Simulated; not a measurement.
Results of a calculation; reference values are marked as such.
Ac V, configuration [Hg] 6p5. Code: a radial shooting solver on a logarithmic mesh with Libxc functionals. Model: Dirac Kohn-Sham, PBE, spin-unpolarised, spherical densities, finite nucleus; open shells fill j = l - 1/2 first; Fermi nuclear charge, rms radius 5.6697 fm.

Normalised radial functions P(r) = r R(r) (large component), r in bohr:

| r | 5p3/2 |
|---|---|
| 0.001178 | 0.0035 |
| 0.001583 | 0.0060 |
| 0.002129 | 0.0102 |
| 0.002862 | 0.0172 |
| 0.003817 | 0.0285 |
| 0.005132 | 0.0469 |
| 0.006899 | 0.0756 |
| 0.009276 | 0.1183 |
| 0.01247 | 0.1778 |
| 0.01663 | 0.2500 |
| 0.02236 | 0.3266 |
| 0.03007 | 0.3750 |
| 0.04042 | 0.3428 |
| 0.05435 | 0.1745 |
| 0.07307 | -0.1319 |
| 0.09746 | -0.4378 |
| 0.131 | -0.4958 |
| 0.1762 | -0.0957 |
| 0.2369 | 0.5340 |
| 0.3184 | 0.7268 |
| 0.4281 | 0.0812 |
| 0.571 | -0.8785 |
| 0.7677 | -1.3241 |
| 1.032 | -0.9888 |
| 1.388 | -0.4270 |
| 1.866 | -0.1045 |
| 2.508 | -0.0129 |
| 3.346 | -0.0007 |
| 4.498 | 0.0000 |
| 6.048 | 0.0000 |

5p3/2: eigenvalue -198.44 eV, 3 radial nodes at r = 0.0651, 0.184, 0.439 bohr, <r> = 0.827 bohr, 90 % of the charge inside 1.18 bohr.

Timing: the calculation behind this took 0.2 s (wall time) on one thread (processor not recorded).
